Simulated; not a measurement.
The thorium ion Th9+, 81 electrons, occupied as [Hg] 6p1. Method: Dirac Kohn-Sham, BLYP, spin-unpolarised, spherical densities, finite nucleus; open shells are shared between the two j in proportion to 2j + 1; Fermi nuclear charge, rms radius 5.7848 fm; computed with a radial shooting solver on a logarithmic mesh with Libxc functionals.

Radial electron density D(r) = 4 pi r^2 rho(r):

r (bohr),D(r) (e/bohr)
0.002365,58.72
0.003179,79.29
0.00424,101.2
0.005656,121.5
0.007543,135.1
0.01014,137.3
0.01353,129.1
0.01804,121.3
0.02406,129.4
0.03235,156.2
0.04315,173.3
0.05755,157.5
0.07676,139.3
0.1032,158.8
0.1376,160.0
0.1836,112.9
0.2448,106.6
0.3292,115.7
0.4391,70.47
0.5856,39.73
0.781,32.19
1.05,17.73
1.401,6.982
1.868,2.076
2.491,0.3008
3.35,0.01210

D(r) has 4 maxima, at r = 0.00921, 0.0435, 0.121, 0.301 bohr, and minima at 0.0186, 0.0768, 0.215 bohr, inside which lie 2.06, 10.93, 30.08 electrons.

Time and hardware: the run behind this needed 0.18 s of wall time on one thread (processor not recorded).
